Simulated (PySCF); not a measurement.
The group X on NC-X is varied. Isolated molecules, 0 K electronic values unless said otherwise. One relaxed conformer stands for each flexible species; it need not be the lowest. Strings in code marks are SMILES.

All values below come from B3LYP-D3(BJ)/def2-TZVP (PySCF 2.14.0). All candidates: neutral, multiplicity 1. B3LYP has the VWN-RPA correlation part, as in Gaussian. Excitations are Tamm–Dancoff values on a coarser integration grid. The basis has no diffuse functions, so Rydberg states are missing or too high.

- dipole moment = 4.01 D
- T1 excitation (TDA) = 6.38 eV
- HOMO–LUMO gap = 7.95 eV

### Question
Name which member has these values.
A. `N#CO`
B. `CSC#N`
C. `CCC#N`
D. `CC(C)C#N`

### Answer
A, `N#CO`. The others give `CCC#N`: 4.11 D, 6.44 eV, 9.26 eV; `CC(C)C#N`: 4.13 D, 6.44 eV, 9.18 eV; `CSC#N`: 4.27 D, 4.52 eV, 6.33 eV
